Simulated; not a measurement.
Results of a calculation; reference values are marked as such.
All-electron atom: Am48+ in [Kr] 4d10 4f1. Code: a radial shooting solver on a logarithmic mesh with Libxc functionals. Model: non-relativistic Kohn-Sham, LDA (Slater exchange, Perdew-Wang correlation), spin-unpolarised, spherical densities, point nucleus; relativity is left out, which matters for an element this heavy.

Radial electron density D(r) = 4 pi r^2 rho(r):

r (bohr)   D(r) (e/bohr)
0.0006734          3.102
0.0007593          3.880
0.0008561          4.843
0.0009653          6.030
0.001088           7.488
0.001227           9.272
0.001384           11.44
0.00156            14.07
0.001759           17.22
0.001983           20.98
0.002236           25.42
0.002521           30.62
0.002842           36.62
0.003205           43.47
0.003613           51.16
0.004074           59.62
0.004593           68.73
0.005179           78.28
0.005839           87.96
0.006584           97.36
0.007423           106.0
0.00837            113.4
0.009437           119.0
0.01064            122.4
0.012              123.5
0.01353            122.5
0.01525            120.0
0.0172             117.0
0.01939            115.0
0.02186            115.6
0.02465            119.9
0.02779            128.6
0.03133            141.0
0.03533            155.1
0.03983            168.0
0.04491            176.5
0.05063            178.4
0.05709            173.6
0.06437            164.8
0.07258            156.4
0.08183            153.0
0.09226            156.0
0.104              162.7
0.1173             166.0
0.1322             159.1
0.1491             139.7
0.1681             113.0
0.1895             89.51
0.2137             78.08
0.241              79.60
0.2717             86.03
0.3063             86.44
0.3454             75.03
0.3894             54.51
0.4391             32.57
0.495              15.75
0.5582             6.063
0.6293             1.817
0.7096            0.4138
0.8              0.06953
0.902           0.008343
1.017          0.0006884

D(r) has 4 maxima, at r = 0.0120, 0.0494, 0.116, 0.290 bohr, and minima at 0.0202, 0.0818, 0.222 bohr, inside which lie 1.90, 11.62, 29.49 electrons.

Cost: the run behind this took 0.07 s of wall time on one thread (processor not recorded).
